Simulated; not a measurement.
Program: an electronic-structure code.

Input file:

```yaml
crystal:
  lattice:
    - [7.53, 0.0, 0.0]
    - [-3.765, 6.521171, 0.0]
    - [0.0, 0.0, 13.0]
  atoms:
    - { symbol: B, position: [0.00466043, 0.00084853, 0.07277675] }
    - { symbol: "N", position: [0.22713883, 0.1117431, 0.06876705] }
    - { symbol: B, position: [0.00585878, 0.33222453, 0.07582865] }
    - { symbol: "N", position: [0.22787486, 0.44488166, 0.07101187] }
    - { symbol: B, position: [0.00526213, 0.66759353, 0.07549525] }
    - { symbol: "N", position: [0.22774958, 0.77846275, 0.07708362] }
    - { symbol: B, position: [0.33068449, -0.00227518, 0.07691423] }
    - { symbol: "N", position: [0.55742161, 0.11557668, 0.08874787] }
    - { symbol: B, position: [0.3384563, 0.33441102, 0.06957147] }
    - { symbol: "N", position: [0.56114378, 0.44587043, 0.06878744] }
    - { symbol: B, position: [0.34052419, 0.66688634, 0.07581216] }
    - { symbol: "N", position: [0.55990807, 0.77469115, 0.07825229] }
    - { symbol: B, position: [0.67652708, -0.003569, 0.10273297] }
    - { symbol: "N", position: [0.89823929, 0.11287312, 0.07825894] }
    - { symbol: B, position: [0.67509506, 0.34224821, 0.07693889] }
    - { symbol: "N", position: [0.89435369, 0.44510418, 0.07714633] }
    - { symbol: B, position: [0.67205198, 0.66834052, 0.0727743] }
    - { symbol: "N", position: [0.89477053, 0.77812078, 0.07439274] }
    - { symbol: "N", position: [0.60632212, 0.06699583, 0.19486147], spin: 0.48 }
magnetization:
  spin_polarized: true
basis:
  ecutwfc: 420.0
kpoints:
  mp_grid: { grid: [2, 2, 1] }
hamiltonian:
  xc: pbesol
scf:
  occupations: { method: fermi_dirac, width: 0.05 }
  lower_state_search: "off"
  max_iter: 55
neb:
  images: 5
  f_tol: 0.05
  initial_path: idpp
  max_iterations: 8
  optimiser: fire
  spring: 1.0
  final_atoms:
    - { symbol: B, position: [0.00986041, -0.003569, 0.10273297] }
    - { symbol: "N", position: [0.23157262, 0.11287312, 0.07825894] }
    - { symbol: B, position: [0.00842839, 0.34224821, 0.07693889] }
    - { symbol: "N", position: [0.22768702, 0.44510418, 0.07714633] }
    - { symbol: B, position: [0.00538531, 0.66834052, 0.0727743] }
    - { symbol: "N", position: [0.22810386, 0.77812078, 0.07439274] }
    - { symbol: B, position: [0.33799376, 0.00084853, 0.07277675] }
    - { symbol: "N", position: [0.56047216, 0.1117431, 0.06876705] }
    - { symbol: B, position: [0.33919211, 0.33222453, 0.07582865] }
    - { symbol: "N", position: [0.56120819, 0.44488166, 0.07101187] }
    - { symbol: B, position: [0.33859546, 0.66759353, 0.07549525] }
    - { symbol: "N", position: [0.56108291, 0.77846275, 0.07708362] }
    - { symbol: B, position: [0.66401782, -0.00227518, 0.07691423] }
    - { symbol: "N", position: [0.89075494, 0.11557668, 0.08874787] }
    - { symbol: B, position: [0.67178963, 0.33441102, 0.06957147] }
    - { symbol: "N", position: [0.89447711, 0.44587043, 0.06878744] }
    - { symbol: B, position: [0.67385752, 0.66688634, 0.07581216] }
    - { symbol: "N", position: [0.8932414, 0.77469115, 0.07825229] }
    - { symbol: "N", position: [0.93965545, 0.06699583, 0.19486147] }
  order_check: true
  n_images: 5
```

Command:

```bash
$ dft run input.yaml --threads 2 --pin off --max-ram 5120MiB --backend cpu --events-out ev --progress --plain --runs-dir out
```

**Question.** What does the program answer?

**Answer.** The program refused the input.

```
Error: YAML parse error: error: line 66 column 3: unknown field `n_images`, expected one of images, spring, climbing, order_check, relax_end_points, f_tol, exx_force_gate, max_iterations, max_displacement, density_extrapolation, optimiser, initial_path, freeze_fraction, magnetization_jump, magnetization_bend, levels_near_fermi, parallel_images, constraints, final_atoms
  --> <input>:66:3
   |
64 |     - { symbol: "N", position: [0.93965545, 0.06699583, 0.19486147]…
65 |   order_check: true
66 |   n_images: 5
   |   ^ unknown field `n_images`, expected one of images, spring, climbing, order_check, relax_end_points, f_tol, exx_force_gate, max_iterations, max_displacement, density_extrapolation, optimiser, initial_path, freeze_fraction, magnetization_jump, magnetization_bend, levels_near_fermi, parallel_images, constraints, final_atoms
67 | checkpoint: { write: ck, compress: false, write_wavefunctions: fals…
```

Time and hardware: the PBEsol path search behind this (19 atoms in its input) lasted 0.02 s of wall time on 2 threads of Arm Neoverse V2. The host was shared with other jobs. The program was a development build.
